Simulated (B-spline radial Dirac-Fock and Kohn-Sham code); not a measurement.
**Kohn-Sham estimates against Dirac-Fock for the levels of Ac³⁴⁺**

System: the Ac³⁴⁺ ion in the configuration [Kr] 4d10 4f9.

The density-functional columns are spherical, spin-unpolarised Dirac-Kohn-Sham results without Breit or QED terms: −ε is minus the orbital energy of the initial state and ΔSCF the difference of two total energies. The reference in the last column comes from ΔSCF Dirac-Fock with Breit, self-energy and vacuum polarisation, finite nucleus, configuration average. All numbers are from a radial finite-basis atomic code, in eV; a selection of levels is shown. The Kohn-Sham columns are given as differences from the reference. For the 1s level of heavy atoms much of the gap between ΔSCF and the reference is the Breit and QED part, -655.1 eV here; for other levels the error of the functional can be larger.

```
level  LDA −ε − DF  LDA ΔSCF − DF  Dirac-Fock
   1s       -101.2         +649.4    107962.3
   2s       -201.2          -41.6     21049.3
2p1/2       -133.4          +69.1     20281.5
2p3/2       -167.9           -3.5     17067.7
   3s       -125.0          -64.4      6181.2
3p1/2       -101.8          -37.4      5836.9
3p3/2       -102.1          -44.3      5091.3
3d3/2        -78.5          -11.7      4546.7
3d5/2        -81.1          -16.5      4394.9
   4s        -69.0          -36.2      2366.4
4p1/2        -58.3          -25.3      2211.4
4p3/2        -57.7          -27.1      2004.3
4d3/2        -41.4          -10.2      1755.0
4d5/2        -41.6          -11.1      1715.1
   4f        -30.6           +1.5      1398.3
```

Values without a named source are computed, but for edge energies of neutral atoms, which are taken from tables.
